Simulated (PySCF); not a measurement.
## How methods differ on the ionisation energy of Cm⁹¹⁺

Cm⁹¹⁺ [He] 2s2 2p1 [2p1/2^1, M_J = 1/2] → Cm⁹²⁺ [He] 2s2, as a difference of total energies. All numbers are calculated (PySCF 2.14, the two-component X2C-1e Hamiltonian, in an uncontracted even-tempered set (16 s from 96 bohr⁻², ratio 2.4; 14 p from 120 bohr⁻², ratio 2.4; 5 d from 390 bohr⁻², ratio 2.6; 4 f from 590 bohr⁻², ratio 2.6)). Correlated levels: nothing frozen; the 26 highest virtual spinors dropped. "Screened" scales the spin-orbit matrix elements by Boettger's factors to mimic the two-electron term; Breit and QED terms are absent.

```
                    method  ionisation energy (eV)
           GHF (spin-free)                 31458.9
          GMP2 (spin-free)                 31459.3
 GHF (screened spin-orbit)                 35257.2
GMP2 (screened spin-orbit)                 35254.0
```

How much does correlation contribute at GMP2 (screened spin-orbit)?

35254.0 − (35257.2) = -3.2 eV, measured against GHF (screened spin-orbit).

For this ion Breit and QED terms and the two-electron picture change, all absent here, outweigh the correlation shift from GHF to GMP2.

The spin-free rows lack the spin-orbit shift.

For comparison: 35200 ± 300 eV (theoretical estimate listed by NIST; NIST Atomic Spectra Database, ionization energies).
